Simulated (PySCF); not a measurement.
Compounds:

A. `C=C(C)CNC`
B. SMILES C/C=C/CCN
C. `O=C(O)C#CC(Cl)(Cl)Cl`

Spectrum 1. ¹H NMR (300 MHz, computed): δ 5.77 (m, 1H), 5.65 (m, 1H), 2.69 (t, J = 7.2 Hz, 2H), 1.99 (m, 2H), 1.79 (m, 3H), 0.50 (br s, 2H). ¹³C{¹H} NMR (computed): δ 136.1 (CH), 133.9 (CH), 50.1 (CH2), 49.3 (CH2), 22.1 (CH3).

Spectrum 2. ¹H NMR (300 MHz, computed): δ 5.17 (sext, J = 1.3 Hz, 1H), 5.07 (q, J = 1.9 Hz, 1H), 3.11 (d, J = 1.1 Hz, 2H), 2.67 (s, 3H), 2.08 (t, J = 1.7 Hz, 3H), -0.37 (br s, 1H). ¹³C{¹H} NMR (computed): δ 156.3 (C), 116.9 (CH2), 64.5 (CH2), 40.2 (CH3), 23.7 (CH3).

Spectrum 3. ¹H NMR (300 MHz, computed): δ 6.64 (br s, 1H). ¹³C{¹H} NMR (computed): δ 156.6 (C), 102.7 (C), 90.6 (C), 85.7 (C).

[PySCF 2.14: GFN2-xTB structure; shieldings: GIAO PBE0/pcSseg-1; spin–spin couplings from B3LYP/pcJ-1 (spin–dipole term left out of most H,H and C,H couplings); non-relativistic Hamiltonian; single conformer; rapidly exchanging positions averaged; in vacuum]

Referencing at the same level of theory: TMS for ¹H and ¹³C. Multiplet labels drop J under 1 Hz and among equivalent protons, and merge close values. Unscaled 3J(H,H) run several per cent high. Where no couplings were computed, multiplicities follow the n + 1 count of equivalent neighbours, and m marks all less simple cases (inequivalent or close neighbours, rings, F or P nearby). Acid and N–H amide carbonyl carbons lie up to 10 ppm further downfield in solution (hydrogen bonding). Shifts are as computed. Against solution values, carbons near 30 ppm lie about +3 ppm off and those near 130 ppm about +5 ppm; carbons on Cl a further +6 ppm (rms about the fit 2.1 ppm; single classes can miss by 10 ppm). Of 1328 compounds with measured shifts, 309 miss one by over three times the rms of a fit or turn the order of signals round; such compounds aren't used in these exercises. Signals without a measured value on file couldn't be tested in this way; 1H shifts scatter by 0.2 ppm about their fit, and single ones miss by 0.5 ppm. Across acyclic CH2–CH2 and CH–CH2 bonds, 3J(H,H) assumes equally populated rotamers. Carbons bonded to Cl come out too deshielded. OH and NH positions are gas-phase values without hydrogen bonding to other molecules.

**Question.** Match each spectrum to its structure.

**Answer.** 1–B, 2–A, 3–C.

- Spectrum 1 (B): 5 ¹³C signals; δC 136.1 is an alkene CH; δC 133.9 is an alkene CH.
- Spectrum 2 (A): 5 ¹³C signals; δC 156.3 is a fully substituted alkene carbon; δC 116.9 is a terminal =CH2 carbon.
- Spectrum 3 (C): 4 ¹³C signals; δC 156.6 is a carboxylic acid carbon; δC 102.7 is a propargylic fully substituted sp3 carbon bonded to 3 Cl.

Wall times: PBE0/pcSseg-1 NMR shielding (3 runs, 10 to 17 atoms), 19 to 54 s each; B3LYP/pcJ-1 indirect spin-spin coupling (2 runs, 17 atoms), 96 to 98 s each. They ran on one thread of Arm Neoverse V1 (where recorded). Each time covers all that its run computed. Some hosts were shared with other jobs, which can slow a run.
